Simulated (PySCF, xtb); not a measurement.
In(H)3(MeCN) (C₂H₆InN), SMILES CC#N.[InH3] (of its parts, which are bonded in the computed structure), neutral, multiplicity 1.

xtb with GFN2-xTB at its own geometry gives an orbital gap of 3.32 eV and a dipole moment of 8.17 D.

Coordinates come from a B3LYP-D3(BJ)/def2-SVP optimisation. The structure was generated by enumeration; whether it is a known compound was not checked. The def2 effective core potentials stand for the cores of In; spin–orbit coupling is left out.

**Question.** What does M06-2X/def2-TZVP run with PySCF give? (The exact figures need the calculation; the answer reports its results.)

**Answer.** gap 8.53 eV (levels -8.18 and 0.35 eV), dipole 7.25 D.
